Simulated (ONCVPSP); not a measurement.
**Pseudopotential generation for Kr (Z = 36): ONCV, LDA (Perdew-Zunger), scalar-relativistic.**

The input file (ONCVPSP 4.0.1):

```
# ATOM AND REFERENCE CONFIGURATION
# atsym  z   nc   nv     iexc    psfile
  Kr 36.00    5    3        3      upf
#
#   n    l    f
    1    0    2.00
    2    0    2.00
    2    1    6.00
    3    0    2.00
    3    1    6.00
    3    2   10.00
    4    0    2.00
    4    1    4.00
#
# PSEUDOPOTENTIAL AND OPTIMIZATION
# lmax
    2
#
#   l,   rc,      ep,       ncon, nbas, qcut
    0    1.15    0.00    5    9    7.00
    1    1.35    0.00    4    7    6.30
    2    0.55    0.00    3    8   34.90
#
# LOCAL POTENTIAL
# lloc, lpopt,  rc(5),   dvloc0
    4    5    0.45    0.00
#
# VANDERBILT-KLEINMAN-BYLANDER PROJECTORs
# l, nproj, debl
    0    1    1.60
    1    2    3.90
    2    2    1.90
#
# MODEL CORE CHARGE
# icmod, fcfact, rcfact
    3    1.50    1.15
#
# LOG DERIVATIVE ANALYSIS
# epsh1, epsh2, depsh
   -5.00    5.00    0.04
#
# OUTPUT GRID
# rlmax, drl
    6.00    0.01
#
# TEST CONFIGURATIONS
# ncnf
    4
# nvcnf
#   n    l    f
    3
    3    2   10.00
    4    0    2.00
    4    1    6.00
#
    3
    3    2   10.00
    4    0    2.00
    4    1    5.00
#
    3
    3    2   10.00
    4    0    2.00
    4    1    3.00
#
    3
    3    2    9.00
    4    0    2.00
    4    1    6.00
#
```

Command:

```bash
oncvpsp.x < Kr.dat > Kr.out
```

The program printed (shortened: citation, most of the input echo, consistency checks and plot data are left out):

```
ONCVPSP  (Optimized Norm-Conservinng Vanderbilt PSeudopotential)
scalar-relativistic version 4.0.1

#   n    l    f        energy (Ha)
    1    0    2.00    -5.2043342E+02
    2    0    2.00    -6.9366474E+01
    2    1    6.00    -6.1499889E+01
    3    0    2.00    -1.0603516E+01
    3    1    6.00    -8.0984466E+00
    3    2   10.00    -3.9368100E+00
    4    0    2.00    -1.7003895E+00
    4    1    4.00    -1.1449341E+00

Reference configufation results
  iterations    21
  all-electron total energy (Ha)   -2.78537950D+03

Begin loop to  construct optimized pseudo wave functions
and semi-local pseudopoentials for all angular momenta

Calculating optimized projector #   1

 for l=   0

    Fraction of norm inside rc  0.251820
    Optimizing pswf for qcut=   6.99 a_B^-1,  ecut=  24.42 Ha
    Residual kinetic energy error=  2.77D-03 Ha
 ERROR pspot:  first pseudo wave function has node,          program will stop
 ERROR pspot: try changing psp parameters for this l
```

The run stopped because the optimised pseudo-wave of the first projector has a node, so the radial equation cannot be inverted for a potential.

The run took about 0.23 s on one core of a shared server CPU.
